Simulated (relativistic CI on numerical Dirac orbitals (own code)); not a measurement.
## Level scheme of Rn LXXVI

These numbers are calculated, not measured: Dirac-Coulomb-Breit CI, KLI orbitals optimised for each configuration, a model potential for QED, unscaled Slater integrals (own radial code, finite nucleus).

Configuration list (outside the closed core [Ne]): 3s, 3p, 3d, 4s, 4p, 4d, 4f, 5s, 5p, 5d, 5f, 5g, 6s, 6p, 6d. Levels of other configurations are missing.

The lowest level is 3s ²S1/2, with 100 % of that term; Hund's rules for 3s give ²S with J = 1/2, in agreement.

| No. | Configuration | Term | J | E (eV) | % | Landé g | Lifetime (s) |
| --- | --- | --- | --- | --- | --- | --- | --- |
| 1 | 3s | ²S | 1/2 | 0.00 | 100 | 1.975 |  |
| 2 | 3p | ²P° | 1/2 | 204.10 | 100 | 0.638 | 1.64e-11 |
| 3 | 3p | ²P° | 3/2 | 974.92 | 100 | 1.314 | 1.35e-13 |
| 4 | 3d | ²D | 3/2 | 1199.74 | 100 | 0.780 | 1.78e-13 |
| 5 | 3d | ²D | 5/2 | 1368.93 | 100 | 1.182 | 2.30e-12 |
| 6 | 4s | ²S | 1/2 | 4712.85 | 100 | 1.987 | 6.96e-15 |
| 7 | 4p | ²P° | 1/2 | 4796.65 | 100 | 0.651 | 5.83e-15 |
| 8 | 4p | ²P° | 3/2 | 5112.43 | 100 | 1.323 | 1.17e-14 |
| 9 | 4d | ²D | 3/2 | 5197.63 | 100 | 0.789 | 4.61e-15 |
| 10 | 4d | ²D | 5/2 | 5270.70 | 100 | 1.190 | 4.28e-15 |
| 11 | 4f | ²F° | 5/2 | 5313.96 | 100 | 0.847 | 2.03e-15 |
| 12 | 4f | ²F° | 7/2 | 5346.28 | 100 | 1.133 | 2.11e-15 |
| 13 | 5s | ²S | 1/2 | 6802.11 | 100 | 1.993 | 8.80e-15 |
| 14 | 5p | ²P° | 1/2 | 6843.97 | 100 | 0.657 | 7.37e-15 |
| 15 | 5p | ²P° | 3/2 | 7002.57 | 100 | 1.327 | 1.35e-14 |
| 16 | 5d | ²D | 3/2 | 7044.21 | 100 | 0.793 | 6.11e-15 |
| 17 | 5d | ²D | 5/2 | 7081.86 | 100 | 1.194 | 5.88e-15 |
| 18 | 5f | ²F° | 5/2 | 7103.38 | 100 | 0.850 | 3.83e-15 |
| 19 | 5f | ²F° | 7/2 | 7120.00 | 100 | 1.137 | 4.00e-15 |
| 20 | 5g | ²G | 7/2 | 7122.94 | 100 | 0.882 | 6.80e-15 |
| 21 | 5g | ²G | 9/2 | 7132.77 | 100 | 1.105 | 6.92e-15 |
| 22 | 6s | ²S | 1/2 | 7905.45 | 100 | 1.996 | 1.24e-14 |
| 23 | 6p | ²P° | 1/2 | 7929.23 | 100 | 0.660 | 1.04e-14 |
| 24 | 6p | ²P° | 3/2 | 8019.74 | 100 | 1.329 | 1.80e-14 |
| 25 | 6d | ²D | 3/2 | 8043.23 | 100 | 0.795 | 8.82e-15 |
| 26 | 6d | ²D | 5/2 | 8065.04 | 100 | 1.196 | 8.70e-15 |

Energies count from the lowest computed level; ° marks odd parity; lifetimes are radiative, by E1, M1, E2, M2, E3 decay to levels of this space only.

The mean weight of the leading LS term, summed over parents, in these 26 levels is 100 %, and that of the leading jj configuration (from the same eigenvectors) 100 %.

At this charge energies of transitions that change n are usually good to better than 1 %, and those within a shell (Δn = 0) to a few per cent.

Run time: the run behind this took 0.92 s (wall time) on one thread (processor not recorded).
